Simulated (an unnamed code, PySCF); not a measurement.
System: C$_{2}$H$_{6}$BO (charge 0, doublet). SMILES: C([B]O)C
Structure (B3LYP-D3(BJ)/def2-TZVP (unnamed code) minimum search):
```
C
H 1 1.0988
H 1 1.0988 2 105.04
C 1 1.5307 2 110.42 3 119.05
H 4 1.0914 1 111.10 2 -178.21
H 4 1.0914 5 107.26 1 121.59
H 4 1.0917 5 107.86 6 115.95
B 1 1.5635 2 106.70 3 -113.03
O 8 1.3448 1 122.83 2 55.94
H 9 0.9623 8 114.81 1 -180.00
```
Charge 0, spin multiplicity 2.

Quantity: size of the dipole moment, in D. Conventions: UHF or UKS for open shells; no dispersion term unless named; non-relativistic; 6-31G* and kin with 6d, 5d where marked; spin-orbit terms left out. Ab initio and DFT rows: single points at B3LYP-D3(BJ) geometries (unnamed code).

```tsv
level	program	size of the dipole moment (D)
SVWN5/6-31G*	unnamed code	1.06
PBE/STO-3G	unnamed code	1.61
BP86/6-31G* (5d)	PySCF	1.05
B3LYP/STO-3G	unnamed code	1.57
B3LYP/6-31+G*	unnamed code	0.80
B3LYP/cc-pVDZ	unnamed code	0.95
```

No value to compare with is used here. The 6 habitual levels span 0.80 (B3LYP/6-31+G*) to 1.61 D (PBE/STO-3G).

The levels are drawn from those run, B3LYP/6-31G* more often than the rest, none by its result; left out are runs that failed, that the program found above a lower state of the same kind, or whose <S^2> lies over 0.5 above the pure value.
